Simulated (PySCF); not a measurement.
# Correlation energy of Pu⁷⁸⁺ (plutonium, charge +78)

[Ne] 3s2 3p4, high-spin 3P determinant. Calculation: PySCF 2.14, in an even-tempered Gaussian basis (16 s from 27 bohr⁻², ratio 2.5; 13 p from 35 bohr⁻², ratio 2.5; 4 d from 140 bohr⁻², ratio 2.7; 4 f from 210 bohr⁻², ratio 2.7); the spin-free X2C one-electron Hamiltonian (Gaussian nucleus). Frozen: 1s2; 14 electrons correlated; the 18 highest virtual orbitals of each spin left out.

```csv
level,correlation energy (mhartree)
CCSD,-654.28
(T),-0.31
CCSD(T),-654.59
```

Diagnostics: T1 = 0.00013, D1 = 0.0006, largest double amplitude 0.009.

Spin-orbit coupling is strong in this species (close to jj coupling), so the high-spin LS determinant is a model state, not a physical level.

Cost of the coupled-cluster step: roughly 50 core-seconds, for 14 correlated electrons.

At this charge the one-electron X2C treatment keeps the bare 1/r₁₂, with no two-electron picture change or Breit term. The effect here is smaller than on the frozen 1s shell; and a scalar Hamiltonian misses the large spin-orbit splitting of the p shells.

Spin-orbit coupling is strong in this species, so the high-spin LS determinant is a model state.
